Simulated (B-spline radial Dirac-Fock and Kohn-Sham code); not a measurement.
## Two-hole binding energies of Ac⁸⁺

System: the Ac⁸⁺ ion, 1s2 2s2 2p6 3s2 3p6 3d10 4s2 4p6 4d10 4f14 5s2 5p6 5d10 6s2 6p1.

Level of theory: Dirac-Fock ΔSCF + Breit + QED; a radial finite-basis atomic code. U is the two-hole binding energy less the two single-hole energies, the effective repulsion of the holes after relaxation. Each two-hole energy is an average over J within one jj subconfiguration.

```tsv
holes	E(a) (eV)	E(b) (eV)	E(ab) (eV)	U (eV)
1s⁻²	106861.1	106861.1	215632.5	1910.2
1s⁻¹ 2p1/2⁻¹	106861.1	19190.4	126640.2	588.7
1s⁻¹ 2p3/2⁻¹	106861.1	15978.5	123275.5	436.0
1s⁻¹ 3p1/2⁻¹	106861.1	4770.1	111814.6	183.4
1s⁻¹ 3d3/2⁻¹	106861.1	3479.2	110482.7	142.4
1s⁻¹ 3d5/2⁻¹	106861.1	3328.7	110323.9	134.1
2p1/2⁻²	19190.4	19190.4	38786.2	405.5
2s⁻¹ 2p3/2⁻¹	19960.5	15978.5	36205.3	266.3
2p1/2⁻¹ 2p3/2⁻¹	19190.4	15978.5	35495.2	326.4
2p3/2⁻¹ 3d5/2⁻¹	15978.5	3328.7	19436.7	129.5
4d3/2⁻²	787.4	787.4	?	?
5p1/2⁻²	322.4	322.4	672.2	27.5
5d3/2⁻²	187.3	187.3	396.8	22.3
5d3/2⁻¹ 5d5/2⁻¹	187.3	181.0	390.6	22.3
```

Question: Give the missing two-hole energy and U.

Answer: E(ab) = 1618.1 eV and U = 43.2 eV.

Values without a named source are computed, but for edge energies of neutral atoms, which are taken from tables.
